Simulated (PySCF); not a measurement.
GeH4, SMILES [GeH4]. Atoms are numbered in the order given.

```xyz
5

Ge     0.0000     0.0000     0.0000
H      0.8845    -0.8845    -0.8845
H     -0.8845    -0.8845     0.8845
H     -0.8845     0.8845    -0.8845
H      0.8845     0.8845     0.8845
```

Geometry optimised at ωB97X-D3(BJ)/def2-TZVPD. The isomer is the one that the SMILES or the coordinates give; other isomers of the formula were not compared.

Calculation: M06-2X/def2-TZVPD in PySCF.

Mulliken values depend strongly on the basis, most of all with diffuse functions as here. ESP charges are fitted to the potential on shells at 1.4 to 2.0 van der Waals radii. Atomic charges (e):

| atom | Mulliken | meta-Löwdin | ESP fit | IAO |
|---|---|---|---|---|
| Ge1 | -0.26 | 0.32 | 0.15 | 0.43 |
| H2 | 0.07 | -0.08 | -0.04 | -0.11 |
| H3 | 0.07 | -0.08 | -0.04 | -0.11 |
| H4 | 0.07 | -0.08 | -0.04 | -0.11 |
| H5 | 0.07 | -0.08 | -0.04 | -0.11 |
